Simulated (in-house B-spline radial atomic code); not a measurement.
Ionisation energies along the 33-electron series, configuration [Ar] 3d10 4s2 4p3, as differences of self-consistent energies. NIST's values go from ground level to ground level; the uncertainty of those that are theory runs from under 0.1 % in few-electron ions to several per cent in heavy many-electron ones. Computed with an all-electron radial atomic-structure program (B-spline basis): non-relativistic Hartree-Fock, average of the configuration, point nuclei.

This level leaves out relativity, spin-orbit splitting included, which matters for heavy ions.

| ion | configuration after | ionisation energy (eV) | IE/(q+1)² (eV) | -ε less Coulomb ΔSCF (eV) | tabulated value (eV) | computed minus tabulated (eV) |
| --- | --- | --- | --- | --- | --- | --- |
| Au46+ | [Ar] 3d10 4s2 4p2 | 2410.3 | 1.0911 | 0.43325 | 2443 | -33 |
| Hg47+ | [Ar] 3d10 4s2 4p2 | 2503.1 | 1.0864 | 0.43407 | 2539 | -36 |
| Tl48+ | [Ar] 3d10 4s2 4p2 | 2597.5 | 1.0818 | 0.43487 | 2635 | -37 |
| Pb49+ | [Ar] 3d10 4s2 4p2 | 2693.6 | 1.0775 | 0.43565 | 2735 | -41 |
| Bi50+ | [Ar] 3d10 4s2 4p2 | ? | ? | ? | ? | ? |
| Po51+ | [Ar] 3d10 4s2 4p2 | ? | ? | ? | ? | ? |
| At52+ | [Ar] 3d10 4s2 4p2 | 2992.3 | 1.0653 | 0.43791 | 3042 | -50 |
| Rn53+ | [Ar] 3d10 4s2 4p2 | 3095.3 | 1.0615 | 0.43863 | 3149 | -54 |
| Fr54+ | [Ar] 3d10 4s2 4p2 | 3199.9 | 1.0578 | 0.43934 | 3257 | -57 |
| Ra55+ | [Ar] 3d10 4s2 4p2 | 3306.3 | 1.0543 | 0.44003 | 3368 | -62 |
| Ac56+ | [Ar] 3d10 4s2 4p2 | 3414.4 | 1.0509 | 0.44071 | 3479 | -65 |
| Th57+ | [Ar] 3d10 4s2 4p2 | ? | ? | ? | ? | ? |
| Pa58+ | [Ar] 3d10 4s2 4p2 | 3635.7 | 1.0444 | 0.44203 | 3709 | -73 |
| U59+ | [Ar] 3d10 4s2 4p2 | 3748.9 | 1.0413 | 0.44268 | 3827 | -78 |
| Np60+ | [Ar] 3d10 4s2 4p2 | 3863.7 | 1.0384 | 0.4433 | 3947 | -83 |
| Pu61+ | [Ar] 3d10 4s2 4p2 | 3980.3 | 1.0355 | 0.44392 | 4068 | -88 |

Task: Fill in the row of Bi50+.

Result: ionisation energy (eV): 2791.5; IE/(q+1)² (eV): 1.0732; -ε less Coulomb ΔSCF (eV): 0.43642; tabulated value (eV): 2835; computed minus tabulated (eV): -44.

Task: Fill in the row of Po51+.

Result: ionisation energy (eV): 2891.1; IE/(q+1)² (eV): 1.0692; -ε less Coulomb ΔSCF (eV): 0.43717; tabulated value (eV): 2938; computed minus tabulated (eV): -47.

Task: Fill in the row of Th57+.

Result: ionisation energy (eV): 3524.2; IE/(q+1)² (eV): 1.0476; -ε less Coulomb ΔSCF (eV): 0.44138; tabulated value (eV): 3593; computed minus tabulated (eV): -69.

Time and hardware: 32 timed runs behind this took 0.04 to 0.15 s of wall time each (median 0.07 s), on one thread (processor not recorded).
